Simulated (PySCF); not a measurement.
States of one metal complex from SC-NEVPT2 in the d shell, PySCF, above the ground state:

```
2S+1  degeneracy  energy / cm⁻¹  f (electric dipole)
   5           2              0                    –
   5           1            850                    0
   5           2           8252              2.1e-04
   3           2          15242                    –
   3           1          17314                    –
   3           1          17337                    –
   3           2          17410                    –
   3           1          17998                    –
   3           2          18130                    –
   3           2          19535                    –
   3           2          19769                    –
   3           2          19944                    –
```

Task: Which of these complexes, all computed at model or optimised geometries, gave the data?
A. [Fe(CN)3]- (d6, trigonal planar)
B. FeF2 (d6, linear)
C. [Mn(H2O)4]3+ (d4, tetrahedral)
D. [Mn(H2O)6]3+ (d4, octahedral)

Result: A. [Fe(CN)3]- (d6, trigonal planar) has 5E'', then 5A1' at 850, 5E' at 8252 cm⁻¹ (NEVPT2). The others: [Mn(H2O)4]3+ (d4, tetrahedral) has 5B2 (from 5T2), then 5E (from 5T2) at 1833, 5A1 (from 5E) at 6930 cm⁻¹ (NEVPT2); [Mn(H2O)6]3+ (d4, octahedral) has 5Eg, then 3Tg at 8802, 5Tg at 15426 cm⁻¹ (NEVPT2); FeF2 (d6, linear) has 5Δg, then 5Σg+ at 8132, 5Πg at 9383 cm⁻¹ (NEVPT2).

On [Fe(CN)3]-: The geometry is a model, and the complex may not exist in this form. The ground state is orbitally degenerate in this regular structure, which would distort (Jahn–Teller). NEVPT2 lifts 5E' from 6492 to 8252 cm⁻¹; on the d shell alone such lifts tend to overshoot.

Time and hardware: 4 timed runs behind this (inputs of 3 to 19 atoms) needed 7.1 to 27 s of wall time each, on one thread of Arm Neoverse V1 or Arm Neoverse V2. The hosts were shared with other jobs, which can slow a run.
